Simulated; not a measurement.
# Nudged elastic band run: B16HCN16O

The input (input.yaml):

```yaml
crystal:
  lattice:
    - [10.04, 0.0, 0.0]
    - [-5.02, 8.694895, 0.0]
    - [0.0, 0.0, 11.0]
  atoms:
    - { symbol: B, position: [0.00522204, -1.196e-05, 0.08268826] }
    - { symbol: "N", position: [0.17179564, 0.08335177, 0.0825404] }
    - { symbol: B, position: [0.00519187, 0.25019037, 0.08214722] }
    - { symbol: "N", position: [0.17179544, 0.33335736, 0.08235102] }
    - { symbol: B, position: [0.00514238, 0.50006883, 0.08199382] }
    - { symbol: "N", position: [0.17180361, 0.58337354, 0.08221388] }
    - { symbol: B, position: [0.00514943, 0.74997547, 0.08245713] }
    - { symbol: "N", position: [0.1717998, 0.83336296, 0.08231502] }
    - { symbol: B, position: [0.25515307, 1.746e-05, 0.08224295] }
    - { symbol: "N", position: [0.42181971, 0.08334352, 0.08152156] }
    - { symbol: B, position: [0.25518597, 0.25003851, 0.08241386] }
    - { symbol: "N", position: [0.42179151, 0.33334987, 0.08215159] }
    - { symbol: B, position: [0.25511382, 0.5000427, 0.08229439] }
    - { symbol: "N", position: [0.42179285, 0.58336077, 0.08235648] }
    - { symbol: B, position: [0.25505626, 0.74999842, 0.08220744] }
    - { symbol: "N", position: [0.4217858, 0.83335818, 0.081941] }
    - { symbol: B, position: [0.50479904, -8.886e-05, 0.081579] }
    - { symbol: "N", position: [0.67174725, 0.08329261, 0.08214256] }
    - { symbol: B, position: [0.50517095, 0.25005643, 0.08181444] }
    - { symbol: "N", position: [0.67175976, 0.33342135, 0.08121714] }
    - { symbol: B, position: [0.50512246, 0.49997333, 0.08228628] }
    - { symbol: "N", position: [0.67179681, 0.5833636, 0.08224287] }
    - { symbol: B, position: [0.50502199, 0.74994527, 0.08216592] }
    - { symbol: "N", position: [0.67178692, 0.83333248, 0.08232286] }
    - { symbol: B, position: [0.75515108, -0.00011922, 0.08195232] }
    - { symbol: "N", position: [0.92175371, 0.08335607, 0.0828052] }
    - { symbol: B, position: [0.75526301, 0.25041006, 0.08226293] }
    - { symbol: "N", position: [0.92188801, 0.33342294, 0.0814167] }
    - { symbol: B, position: [0.75511848, 0.49999659, 0.08197848] }
    - { symbol: "N", position: [0.92179378, 0.58335535, 0.0821803] }
    - { symbol: B, position: [0.75514567, 0.74991459, 0.08239932] }
    - { symbol: "N", position: [0.92179483, 0.83336113, 0.08262593] }
    - { symbol: C, position: [0.70191979, 0.15856164, 0.34459032], spin: 0.12 }
    - { symbol: H, position: [0.74976475, 0.07759186, 0.34171642], spin: 0.07 }
    - { symbol: O, position: [0.58017663, 0.12668321, 0.38446528], spin: 0.15 }
magnetization:
  spin_polarized: true
basis:
  ecutwfc: 420.0
kpoints:
  mp_grid: { grid: [1, 1, 1] }
hamiltonian:
  xc: pbe
  dispersion: d3bj
scf:
  occupations: { method: gaussian, width: 0.05 }
  lower_state_search: "off"
neb:
  images: 5
  f_tol: 0.05
  initial_path: idpp
  max_iterations: 51
  optimiser: lbfgs
  spring: { min: 2.0, max: 10.0 }
  final_atoms:
    - { symbol: B, position: [0.0021126, 0.00875154, 0.08336063] }
    - { symbol: "N", position: [0.1687033, 0.09190638, 0.0836283] }
    - { symbol: B, position: [0.00205472, 0.25862163, 0.08326194] }
    - { symbol: "N", position: [0.16870918, 0.34192078, 0.08352896] }
    - { symbol: B, position: [0.00205916, 0.50852376, 0.08373969] }
    - { symbol: "N", position: [0.16870655, 0.59190807, 0.08358591] }
    - { symbol: B, position: [0.00213315, 0.75852674, 0.08394764] }
    - { symbol: "N", position: [0.16870529, 0.84189525, 0.08378821] }
    - { symbol: B, position: [0.25209892, 0.00858713, 0.08364553] }
    - { symbol: "N", position: [0.41869673, 0.09189515, 0.08331943] }
    - { symbol: B, position: [0.25202732, 0.25859709, 0.08357264] }
    - { symbol: "N", position: [0.41869758, 0.34190646, 0.08359666] }
    - { symbol: B, position: [0.25196818, 0.50854727, 0.08348279] }
    - { symbol: "N", position: [0.41869033, 0.59190238, 0.08311333] }
    - { symbol: B, position: [0.25206974, 0.75856193, 0.0834674] }
    - { symbol: "N", position: [0.4187284, 0.84188147, 0.08262802] }
    - { symbol: B, position: [0.502086, 0.00860015, 0.0829159] }
    - { symbol: "N", position: [0.66866813, 0.09196697, 0.08229501] }
    - { symbol: B, position: [0.50202985, 0.25851838, 0.08348584] }
    - { symbol: "N", position: [0.66869793, 0.34190451, 0.08345153] }
    - { symbol: B, position: [0.50193124, 0.50849112, 0.08337122] }
    - { symbol: "N", position: [0.66869237, 0.5918702, 0.08348557] }
    - { symbol: B, position: [0.50170075, 0.75844191, 0.0826503] }
    - { symbol: "N", position: [0.66867225, 0.84181878, 0.08310286] }
    - { symbol: B, position: [0.75216409, 0.00895545, 0.08336951] }
    - { symbol: "N", position: [0.91879739, 0.09196909, 0.08263139] }
    - { symbol: B, position: [0.7520184, 0.25853399, 0.0831592] }
    - { symbol: "N", position: [0.91870475, 0.34190729, 0.08343407] }
    - { symbol: B, position: [0.75204441, 0.50845676, 0.08362844] }
    - { symbol: "N", position: [0.91870358, 0.59190643, 0.08389775] }
    - { symbol: B, position: [0.75204538, 0.75840765, 0.08303786] }
    - { symbol: "N", position: [0.91866595, 0.84189957, 0.08402594] }
    - { symbol: C, position: [0.70040996, -0.0831482, 0.34519727] }
    - { symbol: H, position: [0.75705515, -0.15636822, 0.34175187] }
    - { symbol: O, position: [0.57710209, -0.12390045, 0.38635045] }
  order_check: true
```

Run as:

```bash
$ dft run input.yaml --threads 2 --pin off --max-ram 5120MiB --backend cpu --events-out ev --progress --plain --runs-dir out
```

Output, in part (warnings, iteration lines):

```
NEB end point (image 0): max|allowed force component| = 1.042e-2 eV/Å (the criterion of neb.relax_end_points is 1.000e-2)
NEB end point (image 6): max|allowed force component| = 1.946e-2 eV/Å (the criterion of neb.relax_end_points is 1.000e-2)
NEB iter   1: max|band force component| = 2.653e0 eV/Å  barrier→ = 0.1148 eV  barrier← = 0.1148 eV  Δτ_max = 0.0451 Å  (105 SCF iters)
NEB iter   2: max|band force component| = 4.304e0 eV/Å  barrier→ = 0.1547 eV  barrier← = 0.1547 eV  Δτ_max = 0.0714 Å  (45 SCF iters)
NEB iter   3: max|band force component| = 5.187e0 eV/Å  barrier→ = 0.3504 eV  barrier← = 0.3504 eV  Δτ_max = 0.0358 Å  (48 SCF iters)
NEB iter   4: max|band force component| = 1.566e0 eV/Å  barrier→ = 0.0603 eV  barrier← = 0.0604 eV  Δτ_max = 0.0146 Å  (45 SCF iters)
NEB iter   5: max|band force component| = 7.936e-1 eV/Å  barrier→ = 0.0405 eV  barrier← = 0.0405 eV  Δτ_max = 0.0151 Å  (40 SCF iters)
NEB iter   6: max|band force component| = 7.259e-1 eV/Å  barrier→ = 0.0400 eV  barrier← = 0.0400 eV  Δτ_max = 0.0985 Å  (39 SCF iters)
NEB iter   7: max|band force component| = 4.281e0 eV/Å  barrier→ = 0.1101 eV  barrier← = 0.1101 eV  Δτ_max = 0.0679 Å  (47 SCF iters)
NEB iter   8: max|band force component| = 5.897e0 eV/Å  barrier→ = 0.1634 eV  barrier← = 0.1634 eV  Δτ_max = 0.0922 Å  (43 SCF iters)
[... lines left out ...]
```

It converged. By the program's own check the climbing image is of a kind that is not told: the force calls were inconclusive, a negative curvature could not be distinguished from the path's own, the only one lies far off the path, or fixed occupations may fill a level only in part (lowest curvatures found: -0.04 and 0.03 eV/Å²). Limits of this set-up: coarse k mesh, slab without dipole correction.

Final band:

| image | path coordinate (Å) | energy (eV) |
| --- | --- | --- |
| 0 | 0.00 | 0.000 |
| 1 | 0.99 | 0.013 |
| 2 | 1.62 | 0.025 |
| 3 | 2.16 | 0.030 |
| 4 | 2.74 | 0.028 |
| 5 | 3.36 | 0.016 |
| 6 | 4.30 | 0.000 |

Run time: 49 min on 2 threads of Arm Neoverse V1, on a shared host, peak memory 2.4 GiB.
